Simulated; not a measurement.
Correlation energies from several functionals, in hartree. Species: Ra [Rn] 7s2; Th89+ 1s1; O+ [He] 2s2 2p3. Method: non-relativistic Kohn-Sham, exchange-only PBE, spin-polarised, spherical densities, point nucleus; computed with a radial shooting solver on a logarithmic mesh with Libxc functionals. Every spin shell is full or empty, so the densities are truly spherical. Functionals are evaluated on that one density, not self-consistently.

functional       Ra      Th89+        O+
PW92        -9.1799  -0.081975  -0.45859
Wigner      -4.7317          0  -0.27332
P86         -6.1059  -0.077356  -0.20494
OP (B88)    -4.6585          0  -0.20828
revTPSS     -5.4706          0  -0.20008
SCAN        -5.4656          0  -0.18898
r2SCAN      -5.4861          0  -0.19019
B95         -6.7552          0  -0.20721
Tao-Mo      -5.3051          0  -0.16062

Cost: 3 timed runs behind this took 0.05 to 0.32 s of wall time each, on one thread (processor not recorded).
